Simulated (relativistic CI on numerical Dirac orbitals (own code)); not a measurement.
Sensitivity of the levels of Fm⁴⁷⁺ to α and to the nuclear radius

These numbers are calculated, not measured: Dirac-Coulomb-Breit CI, orbitals from a KLI potential per configuration, derivatives by finite differences, unscaled Slater integrals, QED left out (own radial code, finite nucleus).

CI space (outside the closed core [Kr] 4d10): 4f7.

With x = (α/α₀)² − 1 an excitation energy changes as ω = ω₀ + qx; K = 2q/ω₀ is the relative enhancement. Terms are leading LS components, so labels can repeat. The field-shift factor is F = δν/δ⟨r²⟩ for the transition from the lowest level.

Lowest level 4f7 4D°_7/2.

| Level | ω₀ (cm⁻¹) | q (cm⁻¹) | F (GHz/fm²) |
| --- | --- | --- | --- |
| 4f7 8S°_7/2 | 113801 | 150600 | 24.5 |
| 4f7 4D°_5/2 | 171022 | 146900 | 26 |
| 4f7 4H°_9/2 | 171652 | 138900 | 25.1 |
| 4f7 4K°_17/2 | 184586 | 133900 | 25.3 |
| 4f7 4D°_7/2 | 201817 | 164100 | 29.6 |
| 4f7 2H°_11/2 | 204358 | 145000 | 27.2 |
| 4f7 2I°_13/2 | 211276 | 141900 | 27.1 |
| 4f7 6P°_3/2 | 214721 | 172200 | 31.1 |
| 4f7 2G°_9/2 | 224441 | 146300 | 28 |
| 4f7 4K°_15/2 | 231983 | 154400 | 29.7 |
| 4f7 4H°_11/2 | 253516 | 151200 | 29.8 |
| 4f7 4D°_5/2 | 255364 | 166700 | 31.8 |
| 4f7 8S°_7/2 | 267655 | 251700 | 43.8 |

At this charge energies of transitions that change n are usually good to better than 1 %, and those within a shell (Δn = 0) to a few per cent.

Which transition from the lowest level has the largest |K|?

4f7 8S°_7/2 at 113801 cm⁻¹, K = 2.65.
